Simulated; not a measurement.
Problem. Coulomb parameter of the 3d shell of neutral manganese in the model configuration [Ar] 3d4 4s2 4p1, as a second difference U = [E(n + 0.25) + E(n - 0.25) - 2 E(n)] / (0.25)^2 with all orbitals relaxed. "Bare": the charge of the atom changes with n. "Screened": the 4p shell takes up the change at fixed total charge, which measures U(3d,3d) + U(4p,4p) - 2 U(3d,4p). Calculated with a radial shooting solver on a logarithmic mesh with Libxc functionals: Dirac Kohn-Sham, LDA (Slater exchange, Perdew-Wang correlation), spin-unpolarised, spherical densities, finite nucleus; open shells are shared between the two j in proportion to 2j + 1; Fermi nuclear charge, rms radius 3.7057 fm. Estimate both.

Solution. U(bare) = 12.898 eV, U(screened by 4p) = 5.481 eV, against the Slater integral F0(3d,3d) = 22.950 eV with frozen orbitals. The step up makes a negative ion, whose loosely bound charge lowers the bare value.

Cost: 5 timed runs behind this took 0.07 s of wall time each, on one thread (processor not recorded).
